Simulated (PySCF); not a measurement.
# Two-dimensional NMR puzzle

Compound of formula C7H8N2O. Correlations simulated from computed shifts and the bond graph:

HSQC (one-bond C–H):
```tsv
δH	δC
8.47	161.5
6.83	160.1
5.05	64.7
4.56	56.8
4.54	56.8
1.45	20.1
```

COSY cross peaks (H two or three bonds apart, from the bond graph; peaks can be absent where the dihedral angle is near 90°):
```tsv
δH	δH
6.83	5.05
5.05	1.45
4.56	4.54
```

HMBC (two and three bonds, from the bond graph):
```tsv
δH	δC
8.47	64.7, 56.8
6.83	118.7, 115.6, 64.7, 56.8, 20.1
5.05	161.5, 160.1, 115.6, 56.8, 20.1
4.56	161.5, 160.1, 118.7, 115.6, 64.7
4.54	161.5, 160.1, 118.7, 115.6, 64.7
1.45	160.1, 64.7
```

Carbons without hydrogens: δ 118.7, 115.6.

Method: structure optimised with GFN2-xTB, PBE0/pcSseg-1 with gauge-including orbitals, in PySCF 2.14 (isolated molecule, averaged over atoms made equivalent by symmetry, fast rotation or ring inversion, single conformer, non-relativistic Hamiltonian).

References, each an isolated molecule treated in the same way: ¹H and ¹³C vs TMS.

Exchangeable hydrogens are left out of these lists.

Which molecule is this?

Answers

SMILES C(C1=C[C@@H](C)N(C=O)C1)#N.

Atom-mapped SMILES (the numbers label the heavy atoms): `[CH3:1][C@@H:2]1[CH:3]=[C:4]([C:5]#[N:6])[CH2:7][N:8]1[CH:9]=[O:10]` (H(Xn): hydrogen on atom n). Ha(C7) is cis to C1 on the ring; Hb(C7) is trans to C1 on the ring.

δC 161.5 is C9, an amide carbonyl carbon (δH 8.47). δC 160.1 is C3, an alkene CH (δH 6.83). δC 118.7 is C5, a nitrile carbon. δC 115.6 is C4, a fully substituted alkene carbon. δC 64.7 is C2, an allylic sp3 CH bonded to N (δH 5.05). δC 56.8 is C7, an allylic sp3 CH2 bonded to N (δH 4.56, 4.54). δC 20.1 is C1, a methyl carbon (δH 1.45). HMBC from δH 6.83 reaches the proton-free carbons C5, C4. HMBC from δH 5.05 reaches the proton-free carbon C4. HMBC from δH 4.56 reaches the proton-free carbons C5, C4. HMBC from δH 4.54 reaches the proton-free carbons C5, C4. COSY links 6.83–5.05, 5.05–1.45, 4.56–4.54.

This is the structure that produced the data.

Shifts are as computed. Against solution values, carbons near 30 ppm lie about +3 ppm off and those near 130 ppm about +5 ppm. Of 1211 compounds with measured shifts, 218 miss one by over three times the rms of a fit or turn the order of signals round; such compounds aren't used in these exercises.

Timing: the PBE0/pcSseg-1 NMR shielding run behind this (18 atoms in its input) took 36 s (wall time) on one thread (processor not recorded).
